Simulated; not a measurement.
These are the eigenvalues of the occupied orbitals of an atom or ion with whole-number occupations (eV). Method: scalar-relativistic Kohn-Sham, Slater X-alpha with alpha = 0.667, spin-polarised, spherical densities, finite nucleus; Fermi nuclear charge, rms radius of each element as measured or else 0.836 A^(1/3) + 0.57 fm; computed with a radial shooting solver on a logarithmic mesh with Libxc functionals.

orbital  eigenvalue
1s down   -135415.2
1s up     -135415.2
2s up     -25977.47
2s down   -25977.43
2p up     -21090.76
2p down   -21090.72
3s up     -6710.402
3s down   -6709.729
3p up     -5373.522
3p down   -5372.818
3d up     -4320.737
3d down   -4320.165
4s up     -1790.465
4s down   -1789.964
4p up     -1354.710
4p down   -1354.241
4d up     -954.3111
4d down   -953.7910
4f up     -544.0013
4f down   -543.2798
5s up     -430.7896
5s down   -428.5180
5p up     -291.6561
5p down   -288.8316
5d up     -155.9926
5d down   -152.7334
6s up      -84.5540
6s down    -81.5708
6p up      -51.1266
6p down    -48.9193
5f up      -32.7921
5f down    -29.6013

Which element is it, and in what charge state? The configuration may be excited. Open shells, if any, are filled with parallel spins first.

Answer. Z = 98, californium, charge +3: Cf3+ in [Rn] 5f9. The list shows which subshells hold electrons but not how many an open one holds; the 1s level, -4976.4 hartree, gives Z - s = 99.8 by -(Z - s)^2/2, which with screening and relativity narrows Z to a few neighbours, and the depths of the outer levels then fix element, charge and occupations together.

Time and hardware: the run behind this took 0.36 s of wall time on one thread (processor not recorded).
